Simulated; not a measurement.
Polarisabilities and homonuclear dispersion coefficients (atomic units). Calculated with a radial shooting solver on a logarithmic mesh with Libxc functionals: non-relativistic Kohn-Sham, PBE, spin-polarised, spherical densities, point nucleus; open shells are filled with parallel spins first (spin-orbit coupling, left out, can overturn this in heavy ions). Response by self-consistent Sternheimer equations with the Hartree and adiabatic LDA kernel. For heavy and open-shell atoms this level of theory can miss by tens of per cent. "Uncoupled" leaves out the induced potential. Quadrupole and octupole values are given only where no p, d or f shell is open. The Sternheimer factor gamma scales a distant field gradient at the nucleus by 1 - gamma.

P: configuration [Ne] 3s2 3p3; alpha1 (bohr^3) 27.75; alpha1, uncoupled 41.52; C6 205.0; recommended alpha1 25 +/- 1
Se: configuration [Ar] 3d10 4s2 4p4; alpha1 (bohr^3) 27.85; alpha1, uncoupled 41.49; C6 232.7; recommended alpha1 28.9 +/- 1
Bk: configuration [Rn] 5f9 7s2; alpha1 (bohr^3) 245.8; alpha1, uncoupled 485.4; C6 4520; recommended alpha1 125 +/- 25
Be2+: configuration [He]; alpha1 (bohr^3) 0.05530; alpha1, uncoupled 0.05822; alpha2 (bohr^5) 0.01751; alpha3 (bohr^7) 0.01384; C6 0.01206; C8 0.02121; Sternheimer gamma 0.187
Au3+: configuration [Xe] 4f14 5d8; alpha1 (bohr^3) 5.511; alpha1, uncoupled 8.433; C6 31.57
S2+: configuration [Ne] 3s2 3p2; alpha1 (bohr^3) 7.254; alpha1, uncoupled 12.07; C6 26.16
Rb+: configuration [Kr]; alpha1 (bohr^3) 9.524; alpha1, uncoupled 14.99; alpha2 (bohr^5) 39.74; alpha3 (bohr^7) 349.0; C6 58.00; C8 1320; Sternheimer gamma -52.5
La: configuration [Xe] 5d1 6s2; alpha1 (bohr^3) 221.9; alpha1, uncoupled 460.1; C6 4102; recommended alpha1 215 +/- 20
Ti+: configuration [Ar] 3d2 4s1; alpha1 (bohr^3) 45.27; alpha1, uncoupled 62.08; C6 282.6

Recommended values: Schwerdtfeger and Nagle, table of static dipole polarisabilities (2023 update), measured or computed.

Beside tabulated values, note that relativity, absent from the non-relativistic runs, is large for the heavy elements.

Timing: 9 timed runs behind this took 0.18 to 4.5 s of wall time each (median 1.5 s), on one thread (processor not recorded).
